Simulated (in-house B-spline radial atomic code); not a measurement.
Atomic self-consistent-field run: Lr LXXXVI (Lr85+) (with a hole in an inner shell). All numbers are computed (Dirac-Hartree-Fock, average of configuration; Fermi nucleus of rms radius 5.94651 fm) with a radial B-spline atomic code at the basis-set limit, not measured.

Command:
```bash
python run_scf.py task.json out
```
Settings (nuclear radius in fm, mass in u):
```
Z                103
configuration    1s2 2s1 2p6 3s2 3p6 3d1
hamiltonian      dirac
method           hf
spin_polarised   False
nucleus          fermi
rms_radius       5.94651
atomic_mass      266.11987
speed_of_light   137.035999084
```

Output (hartree, bohr):
```
 radial grid: 52 intervals, B-splines of order 8, outer radius 0.8051 bohr

 iter        energy (Eh)    residual
    1      -27046.517412    1.95e+01
    2      -27113.327944    9.11e-01
    3      -27113.395903    4.39e-01
    4      -27113.411653    2.12e-01
    5      -27113.416403    7.83e-03
    6      -27113.416410    9.89e-06
    7      -27113.416410    1.87e-07

 total energy                    -27113.41641
 kinetic                           37612.8979
 electron-nucleus                 -66703.7681
 electron-electron                  1977.4537

 first-order corrections (not in the total)
   Gaunt                            49.3417
   retardation                      -4.5456
   frequency dependence             -1.6917
   self-energy                      52.1426
   Uehling                         -15.7949
   Wichmann-Kroll                    0.9464
   recoil                            0.0350

 orbital      occ     eigenvalue          <r>       <r^2>       <1/r>     <1/r^3>       r_max    small
 1s1/2      2.000     -5980.5715    0.0114282 0.000186918     152.565           -    0.006497  1.67e-01
 2s1/2      1.000     -1413.4758    0.0466451  0.00265346     40.1018           -     0.04025  4.09e-02
 2p1/2      2.000     -1380.0588    0.0369358  0.00175792     40.1804           -     0.02757  4.12e-02
 2p3/2      4.000     -1122.7159    0.0484059  0.00285157     26.3444     55278.7     0.03784  3.33e-02
 3s1/2      2.000      -551.9783     0.116839   0.0157712      15.265           -      0.1113  1.59e-02
 3p1/2      2.000      -539.2629     0.108262   0.0137893      15.125           -      0.1016  1.57e-02
 3p3/2      4.000      -469.9911     0.125946   0.0184335     11.3475     16545.2      0.1198  1.35e-02
 3d3/2      0.400      -456.2059     0.106465   0.0131569      11.227     3087.85     0.08987  1.33e-02
 3d5/2      0.600      -442.3892     0.111549   0.0143294     10.5602     2212.36     0.09447  1.28e-02
```

Time taken, with all properties: 0.31 s on 1 thread of Arm Neoverse V2, on a shared host.

For the Dirac Hamiltonian the kinetic term is c α·p + (β - 1)c².
